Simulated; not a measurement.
All-electron atom: the dysprosium ion Dy3+ in [Kr] 4d10 4f9 5s1.75 5p6 5d0.25 (fractional occupations, a model configuration). All-electron calculation, Dirac Kohn-Sham, PBE, spin-unpolarised, spherical densities, finite nucleus; open shells fill j = l - 1/2 first; Fermi nuclear charge, rms radius 5.2218 fm. Program: a radial shooting solver on a logarithmic mesh with Libxc functionals.

Normalised radial functions P(r) = r R(r) (large component), r in bohr:

r	5p1/2	5d3/2	5d5/2
0.0008836	0.0030	0.0000	0.0000
0.001188	0.0042	0.0000	0.0000
0.00161	0.0060	0.0000	0.0000
0.002165	0.0087	0.0000	0.0000
0.00291	0.0126	0.0001	0.0000
0.003944	0.0189	0.0002	0.0001
0.005303	0.0281	0.0003	0.0002
0.007187	0.0424	0.0008	0.0005
0.009662	0.0630	0.0016	0.0012
0.0131	0.0929	0.0035	0.0028
0.01761	0.1314	0.0073	0.0061
0.02367	0.1763	0.0148	0.0129
0.03208	0.2187	0.0297	0.0266
0.04313	0.2340	0.0554	0.0508
0.05845	0.1891	0.0973	0.0911
0.07859	0.0585	0.1516	0.1445
0.1065	-0.1477	0.2047	0.1989
0.1432	-0.3160	0.2160	0.2148
0.1925	-0.2888	0.1396	0.1459
0.2609	0.0221	-0.0455	-0.0323
0.3508	0.4042	-0.2537	-0.2409
0.4754	0.4655	-0.3343	-0.3324
0.6392	0.0240	-0.1699	-0.1841
0.8663	-0.6233	0.1920	0.1665
1.165	-0.9670	0.5526	0.5281
1.566	-0.8544	0.7488	0.7363
2.122	-0.4801	0.7045	0.7076
2.853	-0.1740	0.4875	0.4996
3.867	-0.0347	0.2295	0.2405
5.199	-0.0034	0.0674	0.0725
7.046	-0.0001	0.0099	0.0110
9.473	0.0000	0.0006	0.0007

5p1/2: eigenvalue -57.921 eV, 3 radial nodes at r = 0.0863, 0.257, 0.647 bohr, <r> = 1.41 bohr, 90 % of the charge inside 2.06 bohr. 5d3/2: eigenvalue -25.562 eV, 2 radial nodes at r = 0.245, 0.746 bohr, <r> = 2.08 bohr, 90 % of the charge inside 3.15 bohr. 5d5/2 (empty): eigenvalue -25.068 eV, 2 radial nodes at r = 0.249, 0.759 bohr, <r> = 2.12 bohr, 90 % of the charge inside 3.20 bohr.

Time and hardware: the calculation behind this took 0.23 s of wall time on one thread (processor not recorded).
